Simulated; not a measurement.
Values are calculated unless marked as measured or tabulated.
All-electron atom: the nobelium ion No2+ in [Rn] 5f14 (the NIST ground configuration).

Level of theory: non-relativistic Kohn-Sham, PBE, spin-polarised, spherical densities, point nucleus; relativity is left out, which matters for an element this heavy (a radial shooting solver on a logarithmic mesh with Libxc functionals).

Energy parts (eV):
total: -892369.98
kinetic: 892208.03
electron-nucleus: -2117130.25
Hartree: 346609.21
exchange-correlation: -14056.97

Orbitals (lengths in bohr, moments of r in powers of bohr):
orbital  occ.  eigenvalue (eV)       <r^4>
1s          2        -124471.7   2.161e-07
2s          2        -22045.54  0.00003324
2p          6        -21404.64  0.00002048
3s          2        -5745.142    0.001035
3p          6        -5424.212   0.0008881
3d         10        -4824.466   0.0005542
4s          2        -1527.918     0.01853
4p          6        -1374.201     0.01863
4d         10        -1086.084     0.01831
4f         14        -682.3861     0.01617
5s          2        -340.0092      0.2963
5p          6        -276.5914      0.3473
5d         10        -163.5332      0.5218
5f         14         -28.8706       2.639
6s          2         -53.4594       8.812
6p          6         -36.5016       15.25

The highest occupied level is 5f at -28.871 eV. For comparison, the ionisation energy in NIST's Atomic Spectra Database is 25.8 eV (semi-empirical). In exact Kohn-Sham theory the highest level is minus the ionisation energy, but local and semilocal functionals leave it too shallow, through self-interaction and a potential that decays too fast; potentials with the right tail come closer. The density falls to 0.001 e/bohr^3 at r = 3.48 bohr. Summed over all electrons, <r^2> = 53.40 bohr^2, which gives a Langevin (diamagnetic) susceptibility term of -42.3 x 10^-6 cm^3/mol. The electron density at the nucleus is 7.686e+05 e/bohr^3. Virial ratio -V/T = 2.00018.

Run on one thread of a shared host, so times are rough (Arm Neoverse V2): 0.25 s of CPU time, 0.25 s wall, 14 iterations on 2587 mesh points.
